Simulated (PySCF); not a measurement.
Geometry:
```
atom   x (Å)   y (Å)   z (Å)
  B1   0.000   0.015  -1.591
  N2  -0.001  -0.001   0.070
  C3   0.653   1.223   0.591
  C4  -1.394  -0.053   0.576
  C5   0.734  -1.187   0.569
  H6   0.648   1.196   1.690
  H7   0.106   2.099   0.227
  H8   1.681   1.262   0.215
  H9  -1.935   0.827   0.212
 H10  -1.877  -0.956   0.189
 H11  -1.379  -0.066   1.675
 H12   0.251  -2.091   0.182
 H13   1.764  -1.146   0.199
 H14   0.721  -1.185   1.668
Cl15   1.753   0.076  -2.135
Cl16  -0.925   1.511  -2.122
Cl17  -0.826  -1.526  -2.154
```

- structure optimised with PBE0-D3(BJ)/def2-SVP
- shielding tensors at PBE0/pcSseg-1 (GIAO)
- program: PySCF 2.14.0 with density-fitted response routines
- averaged over atoms made equivalent by symmetry, fast rotation or ring inversion, non-relativistic, one computed conformer, no solvent

Shifts are taken against calculated references (same method and geometry level): TMS for $^{13}$C (σref 184.41) and $^{1}$H (σref 31.27); BF3·OEt2 for $^{11}$B (σref 100.73); $^{15}$N (σref 265.67) against NH3; $^{35}$Cl (σref 943.27) against HCl.

```csv
atoms,nucleus,count,Hirshfeld charge,δ (ppm)
B1,$^{11}$B,1,0.12,11.0
N2,$^{15}$N,1,0.03,73.0
H6/H7/H8/H9/H10/H11/H12/H13/H14,$^{1}$H,9,0.05,?
C3/C4/C5,$^{13}$C,3,-0.06,?
Cl15/Cl16/Cl17,$^{35}$Cl,3,-0.14,101
```

Fill in the missing shifts.

## Answers


- C3/C4/C5: 48.5 ppm, carbon bonded to N, 3 H
- H6/H7/H8/H9/H10/H11/H12/H13/H14: 2.78 ppm, hydrogen on a carbon bonded to N

Shifts are as computed. Against solution values, carbons near 30 ppm lie about +2 ppm off and those near 130 ppm about +5 ppm. Of 1211 compounds with measured shifts, 218 miss one by over three times the rms of a fit or turn the order of signals round; such compounds aren't used in these exercises. The averaged H atoms aren't alike in the static structure (σ from 28 to 30 ppm); the average presumes fast exchange among these sites. Experimental scales use liquid or dissolved standards, which lie at an offset from isolated NH3 (liquid NH3: subtract about 20 ppm).

Time and hardware: the PBE0/pcSseg-1 NMR shielding run behind this (17 atoms in its input) needed 47 s of wall time on one thread of Arm Neoverse V1, with a peak memory of 1.1 GiB. The host was shared with other jobs, which can slow a run.
